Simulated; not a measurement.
Species: Cm3+. Configuration: [Rn] 5f7. All-electron calculation, scalar-relativistic Kohn-Sham, Slater X-alpha with alpha = 0.552, spin-unpolarised, spherical densities, finite nucleus; Fermi nuclear charge, rms radius 5.8153 fm. Program: a radial shooting solver on a logarithmic mesh with Libxc functionals.

Normalised radial functions P(r) = r R(r), r in bohr:

```
   r/bohr * 4f, o 5p (the largest magnitude, 1.82, reaches the edge; | marks zero, & curves that meet)
 0.002253                             &
 0.003498                             *o
 0.005432                             *o
 0.008434                             * o
   0.0131                             *   o
  0.02033                             *     o
  0.03157                             *     o
  0.04902                             |*o
  0.07612                       o     |    *
   0.1182                     o       |           *
   0.1835                             |    o                 *
   0.2849                             |           o              *
   0.4424                    o        |                  *
   0.6869        o                    |     *
    1.067                    o        |*
    1.643                            o*
    2.551                             &
    3.961                             &
```

4f: eigenvalue -483.25 eV, 0 radial nodes, <r> = 0.329 bohr, 90 % of the charge inside 0.507 bohr. 5p: eigenvalue -265.10 eV, 3 radial nodes at r = 0.0565, 0.161, 0.380 bohr, <r> = 0.695 bohr, 90 % of the charge inside 0.988 bohr.

The run behind this took 0.26 s (wall time) on one thread (processor not recorded).
